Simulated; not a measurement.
A run on CH₆BNS, SMILES `BNCS` with other settings.

```yaml
crystal:
  periodic: [false, false, false]
  atoms:
    - {symbol: B, position_ang: [-1.379341, 0.994916, -0.074005]}
    - {symbol: N, position_ang: [-0.240761, 0.429368, 0.073096]}
    - {symbol: C, position_ang: [0.476995, -1.014806, -0.152028]}
    - {symbol: S, position_ang: [1.458036, -1.193314, -1.552376]}
    - {symbol: H, position_ang: [-2.411441, -0.174169, -0.137824]}
    - {symbol: H, position_ang: [-1.736599, 1.954354, 0.195255]}
    - {symbol: H, position_ang: [0.443175, 1.294518, 0.821479]}
    - {symbol: H, position_ang: [-0.486109, -1.553030, -0.022229]}
    - {symbol: H, position_ang: [0.754774, -1.272068, 1.185814]}
    - {symbol: H, position_ang: [2.831699, -0.660743, -0.839129]}
basis:
  gaussian: {orbitals: ANO-RCC-VTZP}
hamiltonian: {xc: {name: revPBE0}, dispersion: d3bj}
scf: {lower_state_search: full}
output: {forces: true}
```

```sh
$ dft run in.yaml --threads 2 --pin off --events-out ev --progress --plain --max-ram 4352MiB
```

It prints (some lines left out):

```
Functional definition: revPBE0
1444 factors; their error is unknown
mean field evaluation 1: about -14154.0076 eV, gradient 5.5e1 eV
mean field evaluation 2: about -14111.2212 eV, gradient 1.2e2 eV
mean field evaluation 4: about -14160.9529 eV, gradient 9.9e0 eV
mean field evaluation 8: about -14161.2014 eV, gradient 1.5e-1 eV
mean field evaluation 16: about -14161.2686 eV, gradient 5.1e-4 eV
mean field -14161.26860491 eV, -520.4170223779 hartree, gradient 3.5e-5 eV, S^2 0.000000; 0 other end points of the search recorded, 0 dependent functions left out
reference -14161.26867568 eV, -520.4170249784 hartree; 20, 20 occupied and 188, 188 virtual orbitals, 1444 factors
Total energy: -14161.74040014 eV, -520.4343605326 hartree
Relativity: scalar
Atom 0 at    -1.379341     0.994916    -0.074005 Å, force    -5.824679    -5.828460    -1.114800 eV/Å
Atom 1 at    -0.240761     0.429368     0.073096 Å, force     9.344106     0.692345     3.287057 eV/Å
Atom 2 at     0.476995    -1.014806    -0.152028 Å, force    -3.620729     2.203075     6.460891 eV/Å
Atom 3 at     1.458036    -1.193314    -1.552376 Å, force     3.543700     0.919500     1.733807 eV/Å
Atom 4 at    -2.411441    -0.174169    -0.137824 Å, force     1.501637     2.306045    -0.610292 eV/Å
Atom 5 at    -1.736599     1.954354     0.195255 Å, force    -1.246503     4.162078     0.885837 eV/Å
Atom 6 at     0.443175     1.294518     0.821479 Å, force    -1.660141    -3.440546    -3.208610 eV/Å
Atom 7 at    -0.486109    -1.553030    -0.022229 Å, force     0.656488    -0.477452    -1.480809 eV/Å
Atom 8 at     0.754774    -1.272068     1.185814 Å, force     0.402623     0.641936    -4.179512 eV/Å
Atom 9 at     2.831699    -0.660743    -0.839129 Å, force    -3.096502    -1.178521    -1.773569 eV/Å
Dipole moment:     0.613275    -0.018230     0.244286 e Å
```

Hardware: 2 threads of an Intel Xeon Platinum 8375C on a shared host. Wall time 14 s, peak host memory 0.69 GiB.
